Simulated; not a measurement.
Species: CBrF₃, charge 0, singlet. CBrF3 (bromo(trifluoro)methane, SMILES FC(Br)(F)F).
B3LYP-D3(BJ)/def2-TZVP minimum from the program:
```
C
F 1 1.3292
F 1 1.3292 2 108.76
F 1 1.3292 2 108.76 3 118.30
Br 1 1.9489 2 110.17 3 -120.85
```
Charge 0, spin multiplicity 1.

Wanted: atomisation energy (electronic, to ground-state atoms), in kcal/mol. UHF or UKS for unpaired electrons; spin-orbit terms are left out. Cores are frozen in correlated methods (noble-gas shells, and filled d and f shells in the p block). No relativity. CBS(X,Y): correlation extrapolated as X^-3, Hartree-Fock from the larger set (Q,5: extrapolated as (X+1)exp(-9√X)). A bracket is a step between two methods taken in the basis named. Double hybrids freeze cores in their MP2 part. Spin-orbit terms, left out, reach several kcal/mol for Br and I, and more for heavier atoms.

CCSD(T)/CBS(cc-pVQZ,cc-pV5Z) + [CCSDT(Q) - CCSD(T)]/cc-pVDZ gives 419.8 kcal/mol.

Problem. What does PBE/def2-TZVPD give here, and how do the other levels compare?

Solution. PBE gives 445.3 kcal/mol, 25.5 kcal/mol above it. Differences of the others: B2PLYP/def2-TZVPD -7.7; CCSD(T)/CBS(cc-pVQZ,cc-pV5Z) -0.7 kcal/mol. Nearer than PBE: B2PLYP/def2-TZVPD, CCSD(T)/CBS(cc-pVQZ,cc-pV5Z).
